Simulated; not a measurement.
Total energies of cis-NiMe2(NCMe)2 (C6H12N2Ni) from the program at PBE0-D4/def2-TZVP, gas phase (1 Eh = 27.2114 eV = 2625.5 kJ/mol). The reference geometry is relaxed at r2SCAN-D4/def2-SVP.

```xyz
21

Ni    0.024   -0.162   -0.869
C     0.614   -1.577   -2.039
H     1.606   -1.306   -2.447
H    -0.060   -1.746   -2.895
H     0.720   -2.527   -1.484
C    -0.510    0.751   -2.482
H     0.105    0.516   -3.365
H    -0.496    1.845   -2.325
H    -1.551    0.453   -2.710
N    -0.654    1.220    0.150
C    -1.138    2.095    0.749
C    -1.762    3.190    1.465
H    -1.685    3.038    2.553
H    -2.828    3.264    1.198
H    -1.274    4.144    1.211
N     0.641   -1.089    0.603
C     1.089   -1.689    1.496
C     1.672   -2.451    2.582
H     1.503   -1.948    3.546
H     2.758   -2.562    2.432
H     1.225   -3.457    2.630
```

| state | geometry | energy (Eh) |
| --- | --- | --- |
| charge 0 singlet | reference | -1853.14154 |
| charge 1 doublet | reference | -1852.92287 |
| charge -1 doublet | reference | -1853.09204 |
| charge 0 triplet | relaxed at r2SCAN-D4/def2-SVP | -1853.11212 |
| free Ni atom (triplet) | – | -1508.03960 |
| free C atom (triplet) | – | -37.80537 |
| free H atom (doublet) | – | -0.50104 |
| free N atom (quartet) | – | -54.54382 |

(1) Work out the vertical ionisation energy to the doublet.

(2) Work out the vertical electron affinity, to the doublet.

(3) Give the fundamental gap IE − EA, the Mulliken electronegativity (IE + EA)/2 and the hardness (IE − EA)/2.

(4) Which of the charge 0 states is lowest, and how far above it are the others?

(5) What is the binding energy per atom against free atoms?

(1) E(charge 1 doublet) − E(charge 0 singlet) = -1852.92287 − (-1853.14154) = 0.21867 Eh = 5.95 eV. For comparison, −ε of the highest occupied level is 5.08 eV at this level, 0.87 eV less.

(2) E(charge 0 singlet) − E(charge -1 doublet) = -1853.14154 − (-1853.09204) = -0.04950 Eh = -1.35 eV; negative, so the extra electron isn't bound. The basis lacks diffuse functions, which makes affinities too small.

(3) From the values in Eh: IE − EA = 0.21867 − (-0.04950) = 0.26817 Eh = 7.30 eV; (IE + EA)/2 = 2.30 eV; (IE − EA)/2 = 3.65 eV. The HOMO–LUMO gap of the same run is 5.01 eV, 2.29 eV smaller than the fundamental gap.

(4) The singlet. triplet: -1853.11212 − (-1853.14154) = 0.02942 Eh = 77.2 kJ/mol.

(5) Atoms: 1 × (-1508.03960) + 6 × (-37.80537) + 12 × (-0.50104) + 2 × (-54.54382) = -1849.97194 Eh. Binding: -1849.97194 − (-1853.14154) = 3.16960 Eh = 86.25 eV, or 4.11 eV for each of 21 atoms (no zero-point energy, no counterpoise term).

The restricted singlet is unstable towards broken spin symmetry in Hartree–Fock (as tested in another run); at PBE0-D4/def2-TZVP this wasn't settled. At PBE0-D4/def2-TZVP the highest occupied level of the charge -1 doublet lies above zero (up to 2.80 eV). By energy differences it is unbound by 1.35 eV (vertical, to the charge 0 singlet, at PBE0-D4/def2-TZVP) and held by the finite basis.

Timing: 4 timed runs behind this (PBE0-D4/def2-TZVP single point; inputs of 21 atoms) took 15 to 72 s of wall time each, on 4 threads of AMD EPYC 7R13. Launch command: `dft run in.yaml --threads 4 --pin off --events-out ev --progress --plain --max-ram 9574MiB`. The hosts were shared, and the program was a development build.
